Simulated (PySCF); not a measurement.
## Telling isomers of C₃H₉BO apart by NMR

All values are calculated (PySCF 2.14.0 with density-fitted response routines): PBE0/pcSseg-1 with gauge-including orbitals, PBE0-D3(BJ)/def2-SVP structure, J couplings at B3LYP/pcJ-1 (spin–dipole term left out of most H,H and C,H couplings). Fast rotation and ring inversion assumed for equivalent nuclei, isolated molecule, relativity neglected, one computed conformer.

Shifts are taken against calculated references (same method and geometry level): TMS for 1H (σref 31.27), 13C (σref 184.41). Multiplet labels drop J under 1 Hz and among equivalent protons, and merge close values. Unscaled 3J(H,H) run several per cent high. Vicinal couplings that depend on rotamer populations or ring flexing (ring, CH–CH, X–H and H–F types) are those of the one conformer. Couplings to H on boron are left out. Carbons bonded to boron are broad in practice. Shifts are as computed. Against solution values, carbons near 30 ppm lie about +2 ppm off and those near 130 ppm about +5 ppm. Of 1313 compounds with measured shifts, 239 miss one by over three times the rms of a fit or turn the order of signals round; such compounds aren't used in these exercises. Across acyclic CH2–CH2 and CH–CH2 bonds, 3J(H,H) assumes equally populated rotamers. OH and NH positions are gas-phase values without hydrogen bonding to other molecules.

(1) Tabulate the signals of `CCBOC`, `BOCCC`, `CCB(C)O` and their relative energies.

(2) What is the quickest way to tell CCBOC from BOCCC?

(3) What is the quickest way to tell BOCCC from CCB(C)O?

(4) What is the quickest way to tell CCBOC from CCB(C)O?

Results:

(1) 
```json
{"SMILES": "CCBOC", "carbon types": "1×CH2 2×CH3", "δC": "53.4, 13.1, 11.0", "δH": "5.34 (br, 1H), 3.60 (s, 3H), 1.11 (t, 3H), 0.59 (q, 2H)", "E rel. (kcal/mol)": "23.1"}
{"SMILES": "BOCCC", "carbon types": "2×CH2 1×CH3", "δC": "80.4, 29.3, 11.0", "δH": "5.09 (br, 2H), 3.95 (t, 2H), 1.61 (sext, 2H), 0.93 (t, 3H)", "E rel. (kcal/mol)": "28.8"}
{"SMILES": "CCB(C)O", "carbon types": "1×CH2 2×CH3", "δC": "15.3, 11.1, 5.8", "δH": "4.98 (br s, 1H), 0.97 (t, 3H), 0.70 (q, 2H), 0.34 (s, 3H)", "E rel. (kcal/mol)": "0.0"}
```

Energies are electronic energies at PBE0/pcSseg-1 on these geometries, without zero-point or thermal terms, each for the one conformer computed, which needn't be the lowest.

(2) Both give the same number of carbon signals, but DEPT or the intensities differ. The first has a methyl carbon bonded to O (CH3) at 53.4 ppm, the second an sp3 CH2 bonded to O at 80.4 ppm.

(3) Both give the same number of carbon signals, but DEPT or the intensities differ. The first has an sp3 CH2 bonded to O at 80.4 ppm, the second an sp3 CH2 bonded to B at 15.3 ppm. In the proton spectra the most deshielded non-exchanging signals are 5.09 (br, 2H) and 0.97 (t, J = 9.3 Hz, 3H).

(4) Both give the same number of carbon signals, with the same numbers of each carbon type, so the positions decide. The first has a methyl carbon bonded to O (CH3) at 53.4 ppm, the second a methyl carbon bonded to B (CH3) at 5.8 ppm. Their most deshielded carbons lie at 53.4 and 15.3 ppm. In the proton spectra the most deshielded non-exchanging signals are 5.34 (br, 1H) and 0.97 (t, J = 9.3 Hz, 3H).

Wall times with 14 atoms in the input: PBE0/pcSseg-1 NMR shielding (3 runs), 9.6 to 19 s each; B3LYP/pcJ-1 indirect spin-spin coupling (3 runs), 21 to 50 s each. They ran on one thread of various Arm Neoverse processors. Each time covers all that its run computed. The hosts were shared with other jobs, which can slow a run.
